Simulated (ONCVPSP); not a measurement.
**La ONCV: all-electron and pseudo phase curves**

* Element: La
* Generator: ONCVPSP 4.0.1
* Type: optimised norm-conserving Vanderbilt (ONCV)
* Functional: PW91
* Relativity: scalar-relativistic
* Frozen core: [Kr] 4d10
* Valence charge: 11
* Reference configuration: 5s2 5p6 5d1 6s1.75 6p0.25
* Partial waves: 5s+6s: rc 2.55 bohr, ncon 4, nbas 7, qcut 5.1 1/bohr, 2 projectors; 5p+6p: rc 3.20 bohr, ncon 4, nbas 9, qcut 4.4 1/bohr, 2 projectors; 5d: rc 2.45 bohr, ncon 3, nbas 8, qcut 6.4 1/bohr, local; f scattering state at 0.18 Ha: rc 2.45 bohr, ncon 3, nbas 7, qcut 4.5 1/bohr, 1 projector
* Local potential: the d channel
* Core correction: Teter function fitted to the true core (icmod 2), fcfact 0.7

In the f channel the program set the typed energies aside and used -0.173 Ha.

The phase is arctan(r·R′/R) of the radial function R(r), unwrapped; energies in Ha, scanned from -3 to 5 Ha. A pole is an energy at which the radial function vanishes at the test radius. The pseudo phase is shifted by a multiple of π to meet the all-electron one at the reference energy, and phase errors are pseudo minus all-electron; the curves can meet again beyond the range given. Levels narrower than the energy grid can be missing from the lists of poles.

Problem. For each channel, where are the poles, and over which energies does the pseudopotential scatter like the atom?

Solution.

```tsv
channel	radius (bohr)	reference energy (Ha)	poles, all-electron	poles, pseudo	unbroken range about the reference energy with phases within 0.05 rad	phase error 1 Ha above the reference energy (rad)
s	2.58	-0.14	-1.28, 2.68	-1.28, 2.56	below 3.4	-0.004
p	3.24	-0.06	-0.76, 1.57	-0.76, 1.52, 4.13	below 2.2	-0.003
d	2.49	-0.12	0.82	0.80, 4.75	below 1.8	-0.006
f	2.49	-0.17	-0.09, 2.47	-0.08	-0.2 to 0.0	+1.138
```

Phases in the p channel:

| E (Ha) | all-electron | pseudo |
| --- | --- | --- |
| -2.98 | 1.415 | 1.415 |
| -2.76 | 1.407 | 1.406 |
| -2.54 | 1.397 | 1.397 |
| -2.32 | 1.385 | 1.385 |
| -2.10 | 1.370 | 1.370 |
| -1.88 | 1.351 | 1.351 |
| -1.66 | 1.324 | 1.324 |
| -1.44 | 1.283 | 1.283 |
| -1.22 | 1.199 | 1.199 |
| -1.00 | 0.803 | 0.802 |
| -0.78 | -1.538 | -1.538 |
| -0.56 | -1.781 | -1.781 |
| -0.34 | -1.921 | -1.921 |
| -0.12 | -2.131 | -2.131 |
| 0.10 | -2.654 | -2.655 |
| 0.32 | -3.714 | -3.716 |
| 0.54 | -4.265 | -4.268 |
| 0.76 | -4.470 | -4.473 |
| 0.98 | -4.573 | -4.577 |
| 1.20 | -4.638 | -4.643 |
| 1.42 | -4.685 | -4.692 |
| 1.64 | -4.725 | -4.735 |
| 1.86 | -4.763 | -4.780 |
| 2.08 | -4.804 | -4.837 |
| 2.30 | -4.858 | -4.930 |
| 2.52 | -4.942 | -5.169 |
| 2.74 | -5.121 | -6.433 |
| 2.96 | -5.754 | -7.459 |
| 3.18 | -7.108 | -7.658 |
| 3.40 | -7.514 | -7.739 |
| 3.62 | -7.648 | -7.786 |
| 3.84 | -7.715 | -7.819 |
| 4.06 | -7.756 | -7.846 |
| 4.28 | -7.785 | -7.872 |
| 4.50 | -7.808 | -7.898 |
| 4.72 | -7.827 | -7.929 |
| 4.94 | -7.844 | -7.971 |

Timing: the ONCVPSP run behind this took 5 s of wall time on one thread (processor not recorded).
